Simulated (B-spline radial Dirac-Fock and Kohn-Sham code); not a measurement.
**Elastic scattering of 1.5 keV electrons by the free polonium atom**

The computed values come from a radial finite-basis atomic code: relativistic (Dirac) partial waves in the static field of the Dirac-Fock atom with Furness-McCarthy exchange, without polarisation or absorption potentials.

Input file task.json (cfg lists n, l and occupation; rrms is the nuclear radius in fm):

```json
{"items": [{
  "Z": 84,
  "q": 0,
  "cfg": [[1, 0, 2], [2, 0, 2], [2, 1, 6], [3, 0, 2], [3, 1, 6], [3, 2, 10], [4, 0, 2], [4, 1, 6], [4, 2, 10], [4, 3, 14], [5, 0, 2], [5, 1, 6], [5, 2, 10], [6, 0, 2], [6, 1, 4]],
  "A": 209,
  "rrms": 5.5628,
  "do": "elastic",
  "energies": [[1500, 0]],
  "theta": [0, 1, 2, 3, 5, 7, 10, 15, 20, 25, 30, 40, 50, 60, 70, 80, 90, 100, 110, 120, 130, 140, 150, 160, 170, 180]
}]}
```

Command: `python xray2_run.py task.json out`

| θ (°) | dσ/dΩ (a₀²/sr) | Sherman function |
| --- | --- | --- |
| 0 | 215 | 0.000 |
| 1 | 205 | 0.000 |
| 2 | 179 | 0.000 |
| 3 | 145 | 0.000 |
| 5 | 80.4 | 0.000 |
| 7 | 40.8 | 0.000 |
| 10 | 15.8 | 0.000 |
| 15 | 4.80 | 0.004 |
| 20 | 2.08 | 0.011 |
| 25 | 1.16 | 0.012 |
| 30 | 0.733 | 0.001 |
| 40 | 0.325 | -0.051 |
| 50 | 0.182 | -0.053 |
| 60 | 0.141 | 0.062 |
| 70 | 0.113 | 0.158 |
| 80 | 0.0611 | 0.171 |
| 90 | 0.0219 | -0.210 |
| 100 | 0.0479 | -0.274 |
| 110 | 0.120 | -0.073 |
| 120 | 0.145 | 0.014 |
| 130 | 0.0743 | 0.093 |
| 140 | 0.00364 | -0.344 |
| 150 | 0.109 | -0.156 |
| 160 | 0.450 | -0.059 |
| 170 | 0.854 | -0.024 |
| 180 | 1.04 | 0.000 |

Task: What integrated cross sections go with this distribution?

Result: The total elastic cross section is 9.50 a₀², the first transport cross section 1.82 a₀² and the second, weighted with (3/2) sin²θ, 1.65 a₀². The mean deflection is ⟨1 − cos θ⟩ = 0.191, and 8.4 % of the collisions scatter beyond 90°.

On this grid of angles the cross section has minima near 90°, 140°, from interference among the few low partial waves with large phase shifts.
